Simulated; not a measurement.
Results of a calculation; reference values are marked as such.
All-electron atom: Os+ in [Xe] 4f14 5d6 6s1.

Level of theory: non-relativistic Kohn-Sham, TPSS, spin-unpolarised, spherical densities, point nucleus; meta-GGA in the generalised Kohn-Sham scheme; relativity is left out, which matters for an element this heavy (a radial shooting solver on a logarithmic mesh with Libxc functionals).

Energy parts (hartree):
part                       energy
total                 -16293.7237
kinetic                16289.6172
electron-nucleus      -38779.3313
Hartree                 6515.9916
exchange-correlation    -320.0012

Orbitals (lengths in bohr, moments of r in powers of bohr; r(max) is where P^2 peaks):
orbital,occ.,eigenvalue (hartree),r(max),<r>,<r^4>
1s,2,-2478.924,0.01322,0.01992,7.089e-07
2s,2,-410.2511,0.07193,0.08406,0.0001151
2p,6,-393.6057,0.05585,0.07110,0.00007234
3s,2,-94.93884,0.1971,0.2129,0.003968
3p,6,-87.18472,0.1857,0.2031,0.003533
3d,10,-72.77876,0.1464,0.1779,0.002385
4s,2,-19.75758,0.4422,0.4724,0.09125
4p,6,-16.46947,0.4424,0.4784,0.1000
4d,10,-10.47341,0.4374,0.4914,0.1243
5s,2,-3.02522,1.003,1.109,2.791
4f,14,-2.57642,0.3999,0.5415,0.2783
5p,6,-2.03854,1.072,1.216,4.282
5d,6,-0.56070,1.329,1.705,22.02
6s,1,-0.40659,2.659,3.088,178.9
6p,0,-0.24477,3.269,3.908,479.1

The highest occupied level is 6s at -11.064 eV. Virial ratio -V/T = 2.00025. The density falls to 0.001 e/bohr^3 at r = 4.24 bohr. The electron density at the nucleus is 3.146e+05 e/bohr^3. Summed over all electrons, <r^2> = 54.91 bohr^2, which gives a Langevin (diamagnetic) susceptibility term of -43.5 x 10^-6 cm^3/mol. For comparison, the ionisation energy in NIST's Atomic Spectra Database is 17 eV (semi-empirical). In exact Kohn-Sham theory the highest level is minus the ionisation energy, but local and semilocal functionals leave it too shallow, through self-interaction and a potential that decays too fast; potentials with the right tail come closer.

Run on one thread of a shared host, so times are rough (Arm Neoverse N1): 0.19 s of CPU time, 0.19 s wall, 12 iterations on 2686 mesh points.

Beside tabulated values, note that spin-unpolarised runs miss the spin-polarisation part of the exchange energy of open shells.
